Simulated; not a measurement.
`Cl[Si](Cl)(Br)Br` + `[SiH3]C[SiH2]Cl` → `Cl[Si](Cl)(Cl)Br` + `[SiH3]C[SiH2]Br`  (redistribution)

Calculated with an electronic-structure code (gas phase, PBE0-D4/def2-TZVP geometries, no zero-point term in ΔE). CCSD(T)/CBS adds triple-zeta CCSD(T) − MP2 to the extrapolated MP2 energy (def2 sets, frozen cores). Functionals use def2-TZVPP. For Br outer-core shells are correlated without core-valence functions, which leaves a few kJ/mol of doubt a bond. Scalar relativity is left out up to krypton. One conformer a species, not always the lowest.

`Cl[Si](Cl)(Br)Br`:

Z-matrix (Å, degrees):
```
Si
Cl 1 2.025
Br 1 2.190 2 109.5
Br 1 2.190 2 109.5 3 120.5
Cl 1 2.025 2 109.1 3 -119.7
```

`[SiH3]C[SiH2]Cl`:

```xyz
11

Si    0.212   -1.605    0.286
C    -0.724   -0.033   -0.135
Si    0.325    1.498   -0.166
Cl   -0.826    3.143   -0.633
H    -0.707   -2.773    0.286
H     1.288   -1.843   -0.713
H     0.834   -1.486    1.631
H    -1.197   -0.155   -1.115
H    -1.526    0.107    0.598
H     0.937    1.751    1.160
H     1.384    1.396   -1.199
```

`Cl[Si](Cl)(Cl)Br`:

```xyz
5

Cl    0.958    0.583    1.696
Si   -0.009    0.026    0.008
Cl   -1.999   -0.037    0.369
Cl    0.362    1.378   -1.451
Br    0.688   -1.949   -0.623
```

`[SiH3]C[SiH2]Br`:

```xyz
11

Si    0.397   -1.443   -0.711
C     0.448    0.409   -0.411
Si   -0.686    0.991    0.940
Br   -0.523    3.199    1.194
H    -0.979   -1.862   -1.089
H     1.329   -1.818   -1.806
H     0.790   -2.172    0.524
H     1.473    0.700   -0.158
H     0.182    0.927   -1.339
H    -2.102    0.694    0.615
H    -0.329    0.376    2.240
```

```json
{"level": "PBE-D4", "ΔE (kJ/mol)": "-2.5", "difference from CCSD(T)/CBS": "0.8"}
{"level": "ωB97X-V", "ΔE (kJ/mol)": "-3.9", "difference from CCSD(T)/CBS": "-0.6"}
{"level": "ωB97M-V", "ΔE (kJ/mol)": "-3.9", "difference from CCSD(T)/CBS": "-0.6"}
{"level": "r2SCAN", "ΔE (kJ/mol)": "-4.0", "difference from CCSD(T)/CBS": "-0.7"}
{"level": "PBE0", "ΔE (kJ/mol)": "-3.9", "difference from CCSD(T)/CBS": "-0.6"}
{"level": "CCSD/def2-TZVPP", "ΔE (kJ/mol)": "-4.1", "difference from CCSD(T)/CBS": "-0.8"}
{"level": "MP2/def2-QZVPP", "ΔE (kJ/mol)": "-2.6", "difference from CCSD(T)/CBS": "0.7"}
{"level": "SCS-MP2/def2-QZVPP", "ΔE (kJ/mol)": "-2.9", "difference from CCSD(T)/CBS": "0.4"}
{"level": "HF/CBS(def2)", "ΔE (kJ/mol)": "-5.4", "difference from CCSD(T)/CBS": "-2.1"}
{"level": "MP2/CBS(def2)", "ΔE (kJ/mol)": "-2.4", "difference from CCSD(T)/CBS": "0.9"}
{"level": "CCSD(T)/CBS", "ΔE (kJ/mol)": "-3.3", "difference from CCSD(T)/CBS": "0"}
```

Largest T1 diagnostic among the species: 0.010.

CCSD(T)/CBS has its own doubt, a few kJ/mol and more with outer-core shells, so smaller differences from it don't rank the levels.

Wall-clock times of runs on species here (5 to 11 atoms): PBE-D4/def2-TZVPP single point (4 runs), 1.9 to 4.1 s each; B97M-V/def2-TZVPP single point (3 runs), 7 to 14 s each; wB97X-V/def2-TZVPP single point (4 runs), 7.5 to 14 s each; MP2/def2-QZVPP single point (4 runs), 13 to 32 s each; PBE0-D4/def2-TZVP relaxation (4 runs), 19 to 28 s each; CCSD(T)/def2-TZVPP single point (4 runs), 92 s to 3.7 min each. They ran on 4 threads of Arm Neoverse V1 or Arm Neoverse V2 (where recorded). Some hosts were shared with other jobs. The program was a development build.
